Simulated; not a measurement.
La XI, configuration [Ar] 3d10 4s2 4p5 4d10 5s2 (not the ground configuration). Method: scalar-relativistic Kohn-Sham, LDA (Slater exchange, VWN5 correlation), spin-polarised, spherical densities, point nucleus; open shells are filled with parallel spins first (spin-orbit coupling, left out, can overturn this in heavy ions); computed with a radial shooting solver on a logarithmic mesh with Libxc functionals.

Local quantities along the radius. ELF = 1/(1 + alpha^2) is the electron localisation function; alpha = (tau - tau_W)/tau_unif compares the Pauli kinetic energy density with that of the uniform gas (summed over spins); r v_xc is r times the local exchange-correlation potential of spin up (hartree bohr); -r V(r) is the screened charge that the Kohn-Sham potential of spin up presents (atomic units). tau is taken from the large components.

r (bohr)	ELF	alpha	r v_xc	-r V(r)
0.001013	0.999	0.02357	-0.05900	56.70
0.00116	0.999	0.02364	-0.06667	56.66
0.001319	0.999	0.02383	-0.07474	56.61
0.001511	0.999	0.02418	-0.08431	56.55
0.001731	0.999	0.02470	-0.09501	56.48
0.001983	0.999	0.02542	-0.1069	56.41
0.002272	0.999	0.02638	-0.1202	56.32
0.002582	0.999	0.02754	-0.1340	56.23
0.002958	0.999	0.02911	-0.1500	56.11
0.003389	0.999	0.03111	-0.1677	55.98
0.003883	0.999	0.03366	-0.1870	55.83
0.004449	0.999	0.03691	-0.2080	55.66
0.005056	0.998	0.04082	-0.2293	55.48
0.005793	0.998	0.04616	-0.2534	55.26
0.006637	0.997	0.05320	-0.2789	55.01
0.007604	0.996	0.06261	-0.3055	54.73
0.008642	0.994	0.07454	-0.3314	54.43
0.009901	0.992	0.09200	-0.3593	54.07
0.01134	0.987	0.1168	-0.3870	53.67
0.013	0.977	0.1528	-0.4139	53.22
0.01489	0.959	0.2062	-0.4392	52.71
0.01692	0.927	0.2812	-0.4611	52.18
0.01939	0.862	0.4007	-0.4818	51.56
0.02221	0.749	0.5785	-0.4999	50.88
0.02545	0.594	0.8263	-0.5165	50.12
0.02916	0.442	1.123	-0.5338	49.28
0.03314	0.349	1.366	-0.5538	48.41
0.03796	0.320	1.457	-0.5830	47.41
0.04349	0.364	1.322	-0.6229	46.32
0.04983	0.471	1.061	-0.6732	45.14
0.05709	0.601	0.8149	-0.7296	43.86
0.06489	0.697	0.6593	-0.7825	42.56
0.07434	0.745	0.5843	-0.8317	41.10
0.08517	0.733	0.6030	-0.8680	39.54
0.09758	0.651	0.7327	-0.8895	37.90
0.1118	0.503	0.9934	-0.9007	36.17
0.1271	0.375	1.292	-0.9132	34.49
0.1456	0.335	1.410	-0.9452	32.65
0.1668	0.416	1.185	-1.005	30.77
0.1911	0.574	0.8613	-1.080	28.87
0.2189	0.705	0.6471	-1.146	26.98
0.2488	0.755	0.5690	-1.179	25.24
0.285	0.721	0.6223	-1.168	23.45
0.3266	0.548	0.9083	-1.115	21.74
0.3741	0.289	1.569	-1.051	20.10
0.4286	0.203	1.984	-1.036	18.56
0.4872	0.333	1.417	-1.093	17.20
0.5582	0.600	0.8169	-1.184	15.86
0.6395	0.734	0.6017	-1.248	14.64
0.7326	0.736	0.5992	-1.255	13.58
0.8327	0.654	0.7266	-1.206	12.76
0.954	0.497	1.007	-1.112	12.08
1.093	0.338	1.398	-1.000	11.57
1.252	0.267	1.658	-0.8937	11.21
1.435	0.296	1.543	-0.7968	10.95
1.63	0.396	1.234	-0.7026	10.77
1.868	0.526	0.9485	-0.5884	10.61
2.14	0.612	0.7955	-0.4611	10.47
2.452	0.622	0.7796	-0.3327	10.33
2.809	0.538	0.9266	-0.2177	10.22
3.193	0.362	1.327	-0.1313	10.13
3.658	0.144	2.441	-0.06681	10.07

On this mesh the ELF has minima near r = 0.038, 0.15, 0.43, 1.3 bohr, which separate the shells, and maxima near 0.074 (0.75), 0.25 (0.76), 0.73 (0.74), 2.5 (0.62).

Self-consistent cycle (total energy in hartree, residual of the potential): 1: -8418.375747, 3e+01; 2: -8442.830863, 2e+01; 3: -8454.662985, 7e-01; 4: -8454.739692, 4e-01; 5: -8454.727203, 6e-02; 6: -8454.727346, 1e-02; 7: -8454.727455, 4e-04; 8: -8454.727459, 3e-05; 9: -8454.727459, 2e-05; 10: -8454.727458, 9e-06; 11: -8454.727458, 6e-07; 12: -8454.727458, 1e-08; 13: -8454.727458, 5e-09.

The calculation behind this needed 0.27 s of wall time on one thread of Arm Neoverse N1. The host was shared with other jobs, which can slow a run.
